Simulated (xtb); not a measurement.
BeF, doublet, at a GFN2-xTB geometry (such geometries of metal compounds can be far from the true shape) (the spin is typed, not shown lowest).

Here is a job for xtb.
```
$ xtb mol.xyz --gfn 0 --uhf 1 --alpb chcl3 --json

# file mol.xyz
2

Be    -0.00000000    -0.00000000    -0.96726424
F      0.00000000     0.00000000     0.42989522
```

Problem. What does this run give for the partial charges in atom order, total energy?

Solution. 
The partial charges in atom order is Be1 0.25, F2 -0.25 and the total energy is -4.6754 Eh.
